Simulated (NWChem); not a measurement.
```
       SMILES  formula  geometry optimised at
-  ----------  -------  ---------------------
A   C#C[SiH3]   C2H4Si          PBE0/def2-SVP
B  FB(F)B(F)F     B2F4          PBE0/def2-SVP
C   ClC(Br)Br  CHBr2Cl          PBE0/def2-SVP
D     c1ncoc1   C3H3NO          PBE0/def2-SVP
```

**Question.** Rank by dipole moment, lowest first, as NWChem gives it at B3LYP/6-31G*. Flexible species stand in one conformer each, which need not be the lowest.

**Answer.** B (0.00 D), A (0.47 D), C (1.11 D), D (1.56 D)
